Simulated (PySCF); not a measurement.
# Electron correlation in Mg (magnesium, neutral)

[Ne] 3s2, closed-shell 1S. Calculation: PySCF 2.14, in x2c-QZVPPall with one added diffuse shell each of s, p, d, f type (10s7p6d3f, 82 functions); scalar relativity by spin-free X2C-1e. Frozen: [Ne]; 2 electrons correlated.

With two correlated electrons CCSD is exact within the correlated space (frozen core and kept virtual orbitals).

| level | correlation energy (mhartree) |
| --- | --- |
| CCSD | -33.79 |

Diagnostics: T1 = 0.017, D1 = 0.0239, largest double amplitude 0.072.

Cost of the coupled-cluster step: 3 s of wall time on 1 thread of Neoverse-N1 (shared host), for 2 correlated electrons.

Iterations:

```
CC2 = 0
CCSD nocc = 1, nmo = 77
frozen orbitals [0, 1, 2, 3, 4]
max_cycle = 100
direct = 0
conv_tol = 1e-08
conv_tol_normt = 1e-06
diis_space = 8
diis_start_cycle = 0
Init t2, MP2 energy = -199.94537300673  E_corr(MP2) -0.0236424753277642
Init E_corr(CCSD) = -0.0236424753344379
cycle = 1  E_corr(CCSD) = -0.0289155043702059  dE = -0.00527302904  norm(t1,t2) = 0.0482713
cycle = 2  E_corr(CCSD) = -0.0313072192861643  dE = -0.00239171492  norm(t1,t2) = 0.0248756
cycle = 3  E_corr(CCSD) = -0.0338074253275151  dE = -0.00250020604  norm(t1,t2) = 0.0133174
cycle = 4  E_corr(CCSD) = -0.0337779193537482  dE = 2.95059738e-05  norm(t1,t2) = 0.00107987
cycle = 5  E_corr(CCSD) = -0.0338001929996817  dE = -2.22736459e-05  norm(t1,t2) = 0.000132301
cycle = 6  E_corr(CCSD) = -0.0337958995392037  dE = 4.29346048e-06  norm(t1,t2) = 3.28778e-05
cycle = 7  E_corr(CCSD) = -0.0337946210482601  dE = 1.27849094e-06  norm(t1,t2) = 7.9775e-06
cycle = 8  E_corr(CCSD) = -0.0337949269353321  dE = -3.05887072e-07  norm(t1,t2) = 2.54507e-06
cycle = 9  E_corr(CCSD) = -0.0337948999123023  dE = 2.70230299e-08  norm(t1,t2) = 6.62075e-07
cycle = 10  E_corr(CCSD) = -0.0337948687515707  dE = 3.11607315e-08  norm(t1,t2) = 1.95825e-07
cycle = 11  E_corr(CCSD) = -0.0337948700135541  dE = -1.26198332e-09  norm(t1,t2) = 2.66596e-08
CCSD converged
E(CCSD) = -199.9555254014155  E_corr = -0.03379487001355405
```
